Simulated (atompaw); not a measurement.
Pseudopotential generation for Am (Z = 95): PAW (atompaw), LDA (PW92), scalar-relativistic.

atompaw 4.2.0.5 was run on this input:

```
Am 95
LDA-PW scalarrelativistic loggrid 2001 logderivrange -6 5 276
7 7 6 5 0 0
7 0 1.5
7 1 0
6 2 0
5 3 7
0 0 0
c
c
c
c
c
v
v
c
c
c
c
v
v
c
c
c
v
c
v
3
3.00 2.90 2.75 1.85
n
n
y
0.05
n
y
1.55
n
custom rrkj gramschmidtortho gaussian
bessel
2.00
3.00
1.85
3.00
3.00
3.00
1.05
3.00
PWSCFOUT
UPFDX 0.0125d0 UPFXMIN -7.d0 UPFZMESH 95.d0
END
```

Command:

```bash
atompaw < Am.input > Am.log
```

The program printed (summary file):

```
Completed calculations for Am (AE)

 Exchange-correlation type: LDA, Perdew-Wang correlation

 Radial integration grid is logarithmic
 r0 =   7.3182042E-05 h =   6.9522940E-03   n =      2001 rmax =   8.0000000E+01

 Scalar relativistic calculation

 AEatom converged in  37 iterations
   nz     =  95.00
   delta  =       7.876448406147E-17

 All Electron Orbital energies:
  n  l      occupancy      energy
  1  0      2.0000000E+00 -9.2293768E+03
  2  0      2.0000000E+00 -1.7472828E+03
  3  0      2.0000000E+00 -4.4578066E+02
  4  0      2.0000000E+00 -1.1575397E+02
  5  0      2.0000000E+00 -2.6192774E+01
  6  0      2.0000000E+00 -3.9793447E+00
  7  0      1.5000000E+00 -4.8651986E-01
  2  1      6.0000000E+00 -1.4337293E+03
  3  1      6.0000000E+00 -3.5949939E+02
  4  1      6.0000000E+00 -8.7627503E+01
  5  1      6.0000000E+00 -1.7328505E+01
  6  1      6.0000000E+00 -1.9181866E+00
  7  1      0.0000000E+00 -2.2158413E-01
  3  2      1.0000000E+01 -2.8862541E+02
  4  2      1.0000000E+01 -6.0717802E+01
  5  2      1.0000000E+01 -8.3952120E+00
  6  2      0.0000000E+00 -2.9776074E-01
  4  3      1.4000000E+01 -3.2638380E+01
  5  3      7.0000000E+00 -4.2086731E-01

 Total energy
   Total                    :   -60750.78951506834710

 ---
 Completed calculations for Am (SC)

 Exchange-correlation type: LDA, Perdew-Wang correlation

 Radial integration grid is logarithmic
 r0 =   7.3182042E-05 h =   6.9522940E-03   n =      2001 rmax =   8.0000000E+01

 Scalar relativistic calculation

 SCatom converged in   4 iterations
   nz     =  95.00
   delta  =       2.726231079907E-14

 Valence Electron Orbital energies:
  n  l      occupancy      energy
   6  0      2.0000000E+00 -3.9793447E+00
   7  0      1.5000000E+00 -4.8651985E-01
   6  1      6.0000000E+00 -1.9181866E+00
   7  1      0.0000000E+00 -2.2158413E-01
   6  2      0.0000000E+00 -2.9776074E-01
   5  3      7.0000000E+00 -4.2086731E-01

 Total energy
   Total                    :   -60750.78951505544683
   Valence                  :    -1109.36586847301191

 PAW parameters:
       lmax =            3
         rc =    3.0057298732637454
        irc =         1529
   rc_shape =    2.9030389248227224
    rc_vloc =    2.7651386493280934
    rc_core =    1.8604104750250630
   Vloc: truncated form - Vps(r)=A.sin(qr)/r for r<rc
   Projector type: RRKJ pseudization + Gram-Schmidt ortho.
   Gaussian compensation charge shape with gausstol =   1.0000E-04

 Number of basis functions     8
 No.   n  nodes  l      Energy         Cp coeff         Occ
  1    6    5    0   -0.3979345E+01  0.1000000E+01  0.2000000E+01
  2    7    6    0   -0.4865199E+00  0.7696127E+00  0.1500000E+01
  3    6    4    1   -0.1918187E+01  0.1000000E+01  0.6000000E+01
  4    7    5    1   -0.2215841E+00  0.3496853E+00  0.0000000E+00
  5    6    3    2   -0.2977607E+00  0.1000000E+01  0.0000000E+00
  6  999    4    2    0.5000000E-01 -0.3712273E-02  0.0000000E+00
  7    5    1    3   -0.4208673E+00  0.1000000E+01  0.7000000E+01
  8  999    2    3    0.1550000E+01  0.9409532E+00  0.0000000E+00

 Eigenvalues of overlap operator (in the basis of projectors):
    1        2.30233747E-02
    2        8.80116476E-02
    3        2.04869504E-01
    4        5.30877365E-01
    5        4.48496279E+00
    6        6.22860398E+00
    7        1.20469474E+01
    8        1.38107688E+01

 Orbital leakage outside PAW augmentation regions
   orb  is_core?  %out_of_sphere
   1 0    T           0.00
   2 0    T           0.00
   3 0    T           0.00
   4 0    T           0.00
   5 0    T           0.00
   6 0    F           0.31
   7 0    F          73.24
   2 1    T           0.00
   3 1    T           0.00
   4 1    T           0.00
   5 1    T           0.00
   6 1    F           3.50
   7 1    F          93.72
   3 2    T           0.00
   4 2    T           0.00
   5 2    T           0.00
   6 2    F          49.58
   4 3    T           0.00
   5 3    F           3.29

 Summary of PAW energies
   Total valence energy     :  -1109.36583905582597
   Smooth energy            :    185.28214757606381
   One center               :  -1294.64798663188981
   Smooth kinetic           :    113.56477498682949
   Vloc energy              :     75.35939017749202
   Smooth exch-corr         :    -26.06933156770883
   One-center xc            :   -945.21472233340978
```

The run took about 11 s on one core of a shared server CPU.
